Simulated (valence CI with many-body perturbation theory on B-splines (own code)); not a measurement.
## From CI to CI+MBPT in Sg40+

Computed by valence CI with perturbative core correlation (CI+MBPT): six valence electrons over a frozen Dirac-Fock core [Kr] 4d10 4f14, a basis of 9 s, 9 p, 8 d, 6 f, 3 g, 1 h functions for each j, with the one-electron correlation potential Σ1, the two-electron term Σ2, the three-electron term Σ3, Breit, model QED; selected CI, second order for the rest, scaled by the run's own slope (own B-spline code, finite nucleus).

The last digits are not significant, and no measured levels were compared; by estimate large intervals hold to a few tenths of a per cent, small ones and those within an open d or f shell to about a per cent. The list stops below the first excitations out of the core. The start configuration was taken from a lighter ion of the sequence.

Each rung adds one term. CI alone is the Dirac-Coulomb CI over the frozen core; QED comes last and gives the full result, which names the levels. Energies are above (5s^2 5p1/2^2 5p3/2^2) J=2 on the same rung, in eV.

Levels are named by their leading jj configuration (3d3/2^4 stands for four electrons in 3d with j = 3/2), which in mixed levels can hold well under half, so a name can repeat and another be missing.

| Level | CI alone | Σ1 | Σ2 | Σ3 | Breit | QED | Full |
| --- | --- | --- | --- | --- | --- | --- | --- |
| (5s^2 5p1/2^2 5p3/2^2) J=0 | 7.32 | +0.004 | -0.235 | -0.035 | +0.047 | 0.000 | 7.10 |
| (5s^2 5p1/2^2 5p3/2 5d3/2) J=2 | 148.24 | +0.212 | +0.086 | +0.031 | -0.209 | -0.383 | 147.98 |
| (5s^2 5p1/2^2 5p3/2 5d3/2) J=0 | 150.40 | +0.213 | -0.006 | +0.030 | -0.166 | -0.383 | 150.08 |
| (5s^2 5p1/2^2 5p3/2 5d3/2) J=1 | 151.33 | +0.215 | -0.101 | +0.029 | -0.199 | -0.385 | 150.89 |
| (5s^2 5p1/2^2 5p3/2 5d3/2) J=3 | 151.52 | +0.215 | +0.055 | +0.013 | -0.242 | -0.381 | 151.18 |
| (5s^2 5p1/2 5p3/2^3) J=1 | 179.30 | +0.960 | +0.881 | +0.047 | -1.885 | +0.024 | 179.33 |
| (5s^2 5p1/2^2 5p3/2 5d5/2) J=4 | 180.63 | +0.400 | +0.142 | +0.037 | -0.659 | -0.315 | 180.23 |
| (5s^2 5p1/2 5p3/2^3) J=2 | 182.73 | +0.960 | +0.817 | +0.022 | -1.930 | +0.023 | 182.62 |
| (5s^2 5p1/2^2 5p3/2 5d5/2) J=2 | 184.42 | +0.408 | -0.234 | +0.049 | -0.666 | -0.323 | 183.65 |
| (5s^2 5p1/2^2 5p3/2 5d5/2) J=3 | 193.25 | +0.412 | -1.035 | +0.025 | -0.667 | -0.317 | 191.67 |
| (5s^2 5p1/2^2 5p3/2 5d5/2) J=1 | 195.92 | +0.413 | -0.770 | -0.012 | -0.645 | -0.317 | 194.59 |
| (5s 5p1/2^2 5p3/2^3) J=2 | 280.91 | +0.917 | +0.609 | +0.068 | -0.855 | -1.292 | 280.36 |
| (5s 5p1/2^2 5p3/2^3) J=1 | 291.44 | +0.934 | -0.122 | +0.030 | -0.892 | -1.258 | 290.14 |
| (5s^2 5p1/2^2 5d3/2^2) J=2 | 299.05 | +0.425 | +0.098 | +0.050 | -0.436 | -0.770 | 298.41 |
| (5s^2 5p1/2^2 5d3/2^2) J=0 | 306.21 | +0.430 | -0.159 | +0.013 | -0.388 | -0.767 | 305.34 |

The middle columns are the shifts that each term adds.

**Question.** How does the ionisation energy move along the ladder, and which term matters most?

**Answer.** CI alone 1538.4, + Σ1 1540.7, + Σ2 1542.0, + Σ3 1541.6, + Breit 1540.3, + QED 1540.1 eV. The largest step is Σ1, 2.3 eV.

Run time: the run behind this took 7.7 min on one thread of Intel Xeon at 2.3 GHz. The host was shared with other jobs, which can slow a run.
